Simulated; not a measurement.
Reactions of C$_{3}$H$_{9}$AlO (`C[CH](C)[AlH][OH]`).

Computed with an electronic-structure code on PBE0-D4/def2-TZVP structures; ΔE is electronic, products minus reactants. CCSD(T)/CBS adds triple-zeta CCSD(T) − MP2 to the extrapolated MP2 energy (def2 sets, frozen cores). This one scheme is used for every species. For Br, Ga outer-core shells are correlated without core-valence functions, which leaves a few kJ/mol of doubt a bond. Scalar relativity is left out up to krypton. One conformer a species, not always the lowest.

(1) Order these by ΔE at CCSD(T)/CBS, lowest first. (An estimate is asked.)
A. `C[CH](C)[AlH][OH]` + `[OH][GaH][OH]` → `C[O][GaH][OH]` + `C[CH2][AlH][OH]`
B. `C[CH](C)[AlH][OH]` + BH₃ → `[BH2][AlH][OH]` + `CCC`
C. `C[CH](C)[AlH][OH]` + `OCF` → `[OH][AlH][O]CF` + `CCC`
D. `C[CH](C)[AlH][OH]` + `OB[SiH3]` → `COB[SiH3]` + `C[CH2][AlH][OH]`
E. `C[CH](C)[AlH][OH]` + HBr → `CC(C)Br` + `[OH][AlH2]`
F. `C[CH](C)[AlH][OH]` + NH₃ → `[NH2][AlH][OH]` + `CCC`
G. `C[CH](C)[AlH][OH]` + `N[SiH3]` → `[OH][AlH][NH][SiH3]` + `CCC`

Largest T1 diagnostic: 0.015, for `[OH][GaH][OH]`.

Answers

(1) C (-1.73 eV), G (-1.33 eV), F (-1.21 eV), B (+0.04 eV), E (+0.15 eV), D (+0.40 eV), A (+0.56 eV).

Wall times of runs on species here: PBE0-D4/def2-TZVP vibrational analysis (18 runs), 3.5 s to 3.1 min each. They ran on 2 to 4 threads of various AMD EPYC, Arm Neoverse and Intel Xeon processors (where recorded), plus one NVIDIA H100 GPU for one of the runs. Some shared hosts and GPUs; development build.
